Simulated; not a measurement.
A set of 12 reactions (group exchange), with CCSD(T)/CBS values in kJ/mol:

```
                                                                         reaction      ΔE
                                          `CBC[SiH2]C` + CH₄ → `CBCC` + `C[SiH3]`    73.4
                           `N=C[NH][AlH][F]` + `CCF` → `F[CH2][AlH][F]` + `CNC=N`   161.8
     `C=C=C(O)[SiH3]` + `[F][SnH]([F])[F]` → `[F][Sn]([F])([F])[SiH3]` + `C=C=CO`   -45.8
                                  `C[CH](S)[Zn][F]` + CH₄ → `CC(C)S` + `[F][ZnH]`    10.2
                                `N#CBCl` + `CC(O)(F)CO` → `N#CB(F)Cl` + `CC(O)CO`  -159.9
                         `[SiH3]OB1N[SiH2]1` + CH₃OH → `B1N[SiH2]1` + `OCO[SiH3]`   163.0
                             `C=CCCC=C` + `CO[SiH2]N` → `C=C[SiH](N)OC` + `C=CCC`   -38.4
              `N=C=C([SiH3])[SeH]` + `[SiH3]Br` → `[SeH][SiH2]Br` + `N=C=C[SiH3]`  -106.0
                                 `[CH3][GaH][Cl]` + BH₃ → `[BH2][GaH][CH3]` + HCl   146.5
                                          `C/N=C\[Se]C` + BH₃ → `B[Se]C` + `C=NC`  -119.1
`[NH2][Zn][CH2]C=O` + `C[CH]1[CH2][SbH]1` → `[NH2][Zn][CH]1[CH2][SbH]1` + `CCC=O`     1.3
               `C[BH][AlH][OH]` + `NC=C=C(F)F` → `C[BH][Al]([OH])[F]` + `NC=C=CF`  -270.5
```

Isolated molecules relaxed with PBE0-D4/def2-TZVP; ΔE leaves out vibrations. CCSD(T)/CBS adds triple-zeta CCSD(T) − MP2 to the extrapolated MP2 energy (def2 sets, frozen cores). This one scheme is used for every species. DFT in def2-TZVPP. B3LYP here is the variant with VWN-RPA as its local correlation; programs differ in this. def2 core potentials past Kr. For Br, Ga, Sb, Se, Sn outer-core shells are correlated without core-valence functions, which leaves a few kJ/mol of doubt a bond. Scalar relativity is left out up to krypton. Each species was taken in one conformer, which may not be the lowest.

Question: Give the mean, mean absolute and largest difference (level minus CCSD(T)/CBS, kJ/mol) for: r2SCAN-D4, B3LYP-D4, ωB97M-V, B2PLYP, PBE0, MP2/def2-TZVPP, SCS-MP2/def2-TZVPP, CCSD/def2-TZVPP, CCSD(T)/def2-TZVPP, HF/def2-QZVPP, MP2/def2-QZVPP, SCS-MP2/def2-QZVPP, HF/CBS(def2), MP2/CBS(def2). (An estimate is asked.)

Answer: Computed: 
```
             level  mean  mean absolute  largest
         r2SCAN-D4   2.4            4.4     19.1
          B3LYP-D4   2.3            4.4     13.4
           ωB97M-V   1.2            4.0     15.6
            B2PLYP   1.7            2.7      7.1
              PBE0   0.0            6.1     24.8
    MP2/def2-TZVPP   3.4            4.8      9.3
SCS-MP2/def2-TZVPP   3.4            4.8     11.0
   CCSD/def2-TZVPP   0.8            2.9     -6.7
CCSD(T)/def2-TZVPP   1.5            2.8      7.7
     HF/def2-QZVPP   2.1            7.2     29.6
    MP2/def2-QZVPP   2.6            4.9      9.2
SCS-MP2/def2-QZVPP   2.5            4.2     10.8
      HF/CBS(def2)   2.0            7.2     29.6
     MP2/CBS(def2)   1.9            4.6      9.2
```

The largest T1 diagnostic in the set is 0.018, for `[F][ZnH]` (customary mark 0.02).

CCSD(T)/CBS is a level of theory with its own doubt, and the functionals carry their triple-zeta basis error, so these figures describe this set and don't rank the functionals.

Wall times of runs on species here (2 to 16 atoms): PBE0-D4/def2-TZVPP single point (46 runs), 0.2 to 21 s each on 2 to 4 threads, plus one NVIDIA H100 GPU for 4 of the runs; r2SCAN-D4/def2-TZVPP single point (46 runs), 0.6 to 19 s each on 2 to 4 threads, plus one NVIDIA H100 GPU for 4 of the runs; wB97M-V/def2-TZVPP single point (46 runs), 0.8 to 28 s each on 2 to 4 threads, plus one NVIDIA H100 GPU for 4 of the runs; MP2/def2-QZVPP single point (32 runs), 5 to 36 s each on 2 to 4 threads, plus one NVIDIA H100 GPU for 3 of the runs; PBE0-D4/def2-TZVP relaxation (46 runs), 0.65 to 82 s each on 2 to 4 threads, plus one NVIDIA H100 GPU for 6 of the runs; PBE0-D4/def2-TZVP vibrational analysis (36 runs), 1.5 s to 3.4 min each on 2 to 4 threads, plus one NVIDIA H100 GPU for 2 of the runs. They ran on various AMD EPYC, Arm Neoverse and Intel Xeon processors (where recorded). Some hosts and some GPUs were shared, so the times are rough. The program was a development build.
